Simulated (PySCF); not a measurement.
## A survey of $^{19}$F NMR shifts

How the numbers were obtained: coordinates at the GFN2-xTB level, NMR shieldings at PBE0/pcSseg-1/GIAO, in PySCF 2.14 (a single conformation, no relativistic terms, averaged over atoms made equivalent by symmetry, fast rotation or ring inversion, isolated molecule).

Shieldings were converted by a linear fit to measured shifts: $^{19}$F (scatter 6.0 ppm rms, 7.0 ppm with the 5 outliers that the fit left out vs CFCl3, solution or neat liquid, with a term for F on sp3 carbon). Occasional misses reach two or three times the rms, and more in compound classes unlike the fitted ones.

(1) Give the $^{19}$F shifts of `CO[C@@H](OCF)OC(F)(F)F`, `FC(F)(F)P1PP(C(F)(F)F)P1`.

(2) Order these by $^{19}$F shift, lowest first.
A. CO[Si@@H]([C@@H](C)[SiH3])C(F)(F)F
B. Fc1cc2sccc2[nH]1
C. CC(C)(O[SiH2][SiH3])C(F)(F)F

Answers

(1) 
```json
{"compound": "[CH3:1][O:2][C@@H:3]([O:4][CH2:5][F:6])[O:7][C:8]([F:9])([F:10])[F:11]", "environment": "F9/10/11: fluorine of an OCF3 group (×3)", "δ (ppm)": "-57.2"}
{"compound": "[CH3:1][O:2][C@@H:3]([O:4][CH2:5][F:6])[O:7][C:8]([F:9])([F:10])[F:11]", "environment": "F6: fluorine on an sp3 carbon", "δ (ppm)": "-164.2"}
{"compound": "FC(F)(F)P1PP(C(F)(F)F)P1", "environment": "fluorine of a CF3 group (×6)", "δ (ppm)": "-58.1"}
```

(2) B (-135.8 ppm, aryl fluorine), C (-80.5 ppm, fluorine of a CF3 group), A (-63.7 ppm, fluorine of a CF3 group).

Timing: 5 timed runs behind this (PBE0/pcSseg-1 NMR shielding; inputs of 13 to 21 atoms) needed 23 s to 2.5 min of wall time each (median 56 s), on one thread of various AMD EPYC and Arm Neoverse processors (where recorded). Some hosts were shared with other jobs.
